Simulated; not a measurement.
Consider the ligand exchange at the Si–N bond: `C/C=N\[SiH2]C` + `CBO` → `CBO[SiH2]C` + `CC=N`.

Isolated molecules relaxed with PBE0-D4/def2-TZVP; ΔE leaves out vibrations. CCSD(T)/CBS adds triple-zeta CCSD(T) − MP2 to the extrapolated MP2 energy (def2 sets, frozen cores). Functionals use def2-TZVPP. HSE06 is defined as in plane-wave codes. Each species was taken in one conformer, which may not be the lowest.

`C/C=N\[SiH2]C`:

Cartesian coordinates in Å:
```
C 0.713 1.567 1.560
C 0.957 0.101 1.391
N 0.715 -0.625 0.393
Si 0.015 -0.301 -1.159
C -1.384 -1.504 -1.418
H 0.085 1.738 2.440
H 0.241 2.012 0.685
H 1.664 2.075 1.755
H 1.414 -0.377 2.273
H 1.098 -0.521 -2.154
H -0.500 1.092 -1.357
H -1.812 -1.387 -2.416
H -2.177 -1.338 -0.685
H -1.029 -2.531 -1.309
```

`CBO`:

Cartesian coordinates in Å:
```
C 0.002 0.605 -0.804
B -0.041 -0.496 0.298
O 0.155 -0.149 1.595
H 0.195 1.605 -0.410
H -0.944 0.622 -1.358
H 0.769 0.365 -1.548
H -0.245 -1.655 0.032
H 0.109 -0.896 2.196
```

`CBO[SiH2]C`:

Z-matrix (Å, degrees):
```
C
B 1 1.561
H 1 1.096 2 110.1
H 1 1.091 2 113.7 3 -122.5
H 1 1.096 2 109.9 3 115.3
O 2 1.354 1 120.7 3 122.9
H 2 1.209 1 121.0 3 -57.0
Si 6 1.658 2 132.4 1 -180.0
C 8 1.857 6 109.1 2 120.0
H 8 1.488 6 109.4 2 -1.7
H 8 1.486 6 107.1 2 -120.1
H 9 1.093 8 110.3 6 177.4
H 9 1.092 8 110.8 6 57.7
H 9 1.092 8 111.0 6 -62.8
```

`CC=N`:

Cartesian coordinates in Å:
```
C 0.073 0.555 0.599
C -0.432 -0.267 -0.540
N 0.149 -1.224 -1.125
H -0.610 0.482 1.451
H 1.069 0.236 0.914
H 0.111 1.612 0.317
H -1.429 0.000 -0.908
H 1.068 -1.393 -0.709
```

| level | ΔE (kJ/mol) |
| --- | --- |
| r2SCANh-D4 | -51.6 |
| HSE06-D4 | -47.3 |
| ωB97M-V | -53.5 |
| revPBE | -46.5 |
| r2SCAN0 | -53.3 |
| HF/def2-SVP | -58.5 |
| MP2/def2-SVP | -48.8 |
| CCSD/CBS(def2) | -58.0 |

Q: What does CCSD(T)/CBS give? (Estimate.)

A: the program gave: -55.7 kJ/mol. The listed levels differ from it by 4.1, 8.4, 2.2, 9.2, 2.4, -2.8, 6.9, -2.3 kJ/mol.

Largest T1 diagnostic among the species: 0.012.

Leaving LDA and LC-ωPBE aside and taking each functional with its dispersion term where it has one, the values, not all of them listed here, spread over 15.4 kJ/mol, from BHLYP-D4 to revPBE-D4. LDA lies +4.1 kJ/mol from PBE without D4. The D4 term adds +3.1 kJ/mol with B3LYP and +1.7 kJ/mol with PBE0; it sums over pairs of atoms, weighted by their polarisabilities, and B3LYP, whose exchange is more repulsive, gets the larger term.

CCSD(T)/CBS has its own doubt, a few kJ/mol and more with outer-core shells, so smaller differences from it don't rank the levels.

B3LYP here is the variant with VWN-RPA as its local correlation; programs differ in this.

Wall-clock times of runs on species here (8 to 14 atoms): HSE06-D4/def2-TZVPP single point, 1.4 s on 2 threads; PBE-D4/def2-TZVPP single point (4 runs), 1.1 to 3.2 s each on 2 to 4 threads; r2SCANh-D4/def2-TZVPP single point (4 runs), 1.8 to 6.5 s each on 2 to 4 threads; CCSD(T)/def2-SVP single point (4 runs), 0.8 to 9 s each on 2 to 4 threads; PBE0-D4/def2-TZVP relaxation (4 runs), 9.5 to 38 s each on 2 to 4 threads; PBE0-D4/def2-TZVP vibrational analysis (4 runs), 29 s to 3.8 min each on 2 to 4 threads. They ran on Arm Neoverse V1 or Intel Xeon Platinum 8259CL (where recorded). Some hosts were shared, and the program was a development build.
